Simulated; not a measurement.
Excited configurations of Db I: one electron is placed in a higher orbital outside [Rn] 5f14 6d2 7s2. The ground configuration is [Rn] 5f14 6d3 7s2. Calculated with a radial shooting solver on a logarithmic mesh with Libxc functionals: Dirac Kohn-Sham, PBE, spin-unpolarised, spherical densities, finite nucleus; open shells fill j = l - 1/2 first; Fermi nuclear charge, rms radius 5.96 fm (estimated from 0.836 A^(1/3) + 0.57 fm). Excitation = E - E(ground); binding = E(ion) - E, where the ion is the core of charge +1; n* = 1/sqrt(2 binding) in atomic units, and the quantum defect is n - n*.

\begin{tabular}{lrrrrr}
outer orbital & excitation (eV) & binding (eV) & n* & quantum defect & eigenvalue (eV) \\ \hline
6f5/2 & 6.132 & 0.921 & 3.844 & 2.156 & -0.430 \\
7p1/2 & 1.656 & 5.396 & 1.588 & 5.412 & -2.797 \\
7d3/2 & 5.493 & 1.560 & 2.954 & 4.046 & -0.722 \\
7f5/2 & 6.410 & 0.643 & 4.600 & 2.400 & -0.367 \\
\end{tabular}

The Delta-SCF ionisation energy is 7.053 eV (NIST Atomic Spectra Database: 6.8 eV, theoretical). Self-interaction in the functional shifts the binding energies and quantum defects, so they are the method's values and not measured ones. Spin polarisation and multiplet splitting are left out, so open shells lie too high by an amount that depends on their filling.

Beside tabulated values, note that spin-unpolarised runs miss the spin-polarisation part of the exchange energy of open shells.

Timing: 6 timed runs behind this needed 0.24 to 0.33 s of wall time each (median 0.26 s), on one thread (processor not recorded).
